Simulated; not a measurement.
Reactions of ClH2MoNO2, SMILES `[NH2][Mo](=[O])(=[O])[Cl]`.

Computed with an electronic-structure code on PBE0-D4/def2-TZVP structures; ΔE is electronic, products minus reactants. CBS: MP2 limit from def2 TZ/QZ plus the TZ coupled-cluster correction, frozen cores. This one scheme is used for every species. DFT in def2-TZVPP. B3LYP here is the variant with VWN-RPA as its local correlation; programs differ in this. Elements past krypton have def2 core potentials. For Mo outer-core shells are correlated without core-valence functions, which leaves a few kJ/mol of doubt a bond. One conformer a species, not always the lowest.

| reaction | B3LYP-D4 (kcal/mol) |
| --- | --- |
| `[NH2][Mo](=[O])(=[O])[Cl]` + HCl → molybdenum dichloride dioxide + NH₃ | -11.0 |
| `[NH2][Mo](=[O])(=[O])[Cl]` + CH₄ → `[CH3][Mo](=[O])(=[O])[Cl]` + NH₃ | 22.2 |
| `[NH2][Mo](=[O])(=[O])[Cl]` + H–F → `[NH2][Mo](=[O])(=[O])[F]` + HCl | 1.0 |
| `[NH2][Mo](=[O])(=[O])[Cl]` + H₂O → `[NH2][Mo](=[O])(=[O])[OH]` + HCl | 9.2 |
| `[NH2][Mo](=[O])(=[O])[Cl]` + H–F → `[O]=[Mo](=[O])([F])[Cl]` + NH₃ | -10.0 |
| `[NH2][Mo](=[O])(=[O])[Cl]` + CH₄ → `[CH3][Mo]([NH2])(=[O])=[O]` + HCl | 35.0 |
| `[NH2][Mo](=[O])(=[O])[Cl]` + NH₃ → `[NH2][Mo]([NH2])(=[O])=[O]` + HCl | 16.8 |
| `[NH2][Mo](=[O])(=[O])[Cl]` + H₂O → `[O]=[Mo](=[O])([OH])[Cl]` + NH₃ | -4.8 |
| `[NH2][Mo](=[O])(=[O])[Cl]` + `OCB(O)O` → `[O]=[Mo](=[O])([OH])[Cl]` + `NB(O)CO` | 5.4 |

Task: Give the CCSD(T)/CBS values in the same order. (Estimate.)

Result: Computed: -11.8, 19.7, 4.1, 11.3, -7.8, 33.4, 17.7, -3.5, 6.1 kcal/mol.

Largest T1 diagnostic: 0.025, for `[NH2][Mo](=[O])(=[O])[OH]`.

Wall-clock times of runs on species here (2 to 11 atoms): PBE0-D4/def2-TZVPP single point (16 runs), 0.15 to 11 s each on 2 to 4 threads; CCSD(T)/def2-TZVPP single point (16 runs), 0.25 s to 3.4 min each on 2 to 4 threads, plus one NVIDIA H100 GPU for one of the runs. They ran on various AMD EPYC, Arm Neoverse and Intel Xeon processors (where recorded). Some hosts and some GPUs were shared with other jobs. The program was a development build.
